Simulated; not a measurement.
Input (RPA@PBE/cc-pVQZ):

Input:
```yaml
crystal:
  periodic: [false, false, false]
  atoms:
    - {symbol: N, position_ang: [-1.08372836, 0.34847019, 0.21841752]}
    - {symbol: C, position_ang: [0.04922519, -0.30284415, 0.14440779]}
    - {symbol: O, position_ang: [1.12873348, -0.05183555, -0.39476997]}
    - {symbol: H, position_ang: [-1.73912049, -0.20754205, 0.76279038]}
basis:
  gaussian:
    orbitals: cc-pVQZ
hamiltonian:
  xc: pbe
total_charge: -1
magnetization: {spin_polarized: true, initial_magnetization: 1}
correlation: {method: rpa, electrons: outside_noble_gas}
```

End of the output:

```
integrals: 0.32 GiB planned
1193 factors; integrals over basis functions are off by at most 1.1e-3 eV
mean field: 0.83 GiB planned
mean field evaluation 1: about -4583.7895 eV, gradient 2.6e1 eV
mean field evaluation 2: about -4583.7888 eV, gradient 2.7e1 eV
mean field evaluation 4: about -4585.9653 eV, gradient 1.2e1 eV
mean field evaluation 8: about -4586.6428 eV, gradient 1.2e-1 eV
mean field evaluation 16: about -4586.6427 eV, gradient 4.2e-5 eV
mean field -4586.64267574 eV, -168.5560093953 hartree, gradient 4.7e-6 eV, S^2 0.752147; 0 other end points of the search recorded, 0 dependent functions left out
3 core orbitals not correlated
reference -4564.81145927 eV, -167.7537269877 hartree; 9, 8 occupied and 183, 184 virtual orbitals, 1193 factors
Total energy: -4591.61897908 eV, -168.7388851702 hartree
```
